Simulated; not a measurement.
`C[SiH2]C(O)O`. Charge 0, multiplicity 1. The structure was optimised at the PBE0-D4/def2-TZVP level. It is one conformer, not always the lowest.

```xyz
13

C     1.554   -0.349   -1.164
Si   -0.248   -0.538   -0.714
C    -0.539    0.166    1.038
O    -1.859   -0.123    1.414
O    -0.267    1.551    1.088
H     1.735   -0.654   -2.197
H     1.865    0.692   -1.054
H     2.185   -0.962   -0.516
H    -0.672   -1.962   -0.781
H    -1.104    0.273   -1.628
H     0.176   -0.265    1.753
H    -1.989    0.186    2.318
H    -0.838    1.985    0.443
```

What is the dipole moment at r2SCAN/def2-TZVPP? (Estimate.)

The calculation gave: 0.64 D, with components (0.58, 0.22, 0.17) D in this frame, pointing from negative to positive charge.

And with PBE, B3LYP, ωB97M-V? (Best estimate.)

The program gave: PBE 0.65 D, B3LYP 0.60 D, ωB97M-V 0.60 D.

Give the Mulliken charges with r2SCAN, PBE, ωB97M-V in def2-TZVPP. (Best estimate.)

Computed: 
```csv
atom,r2SCAN,PBE,ωB97M-V
C1,-0.30,-0.37,-0.44
Si2,0.32,0.24,0.26
C3,0.18,0.10,0.07
O4,-0.35,-0.29,-0.31
O5,-0.35,-0.30,-0.32
H6,0.08,0.11,0.12
H7,0.08,0.11,0.12
H8,0.08,0.10,0.12
H9,-0.08,-0.07,-0.03
H10,-0.09,-0.07,-0.04
H11,0.04,0.07,0.10
H12,0.19,0.18,0.17
H13,0.20,0.19,0.18
```

B3LYP here is the variant with VWN-RPA as its local correlation; programs differ in this.

Wall times of runs on this molecule (13 atoms): PBE0-D4/def2-TZVPP single point, 2.5 s; wB97M-V/def2-TZVPP single point, 8 s; PBE0-D4/def2-TZVP relaxation, 22 s. They ran on 4 threads of Intel Xeon Platinum 8488C. The hosts were shared, so the times are rough. The program was a development build.
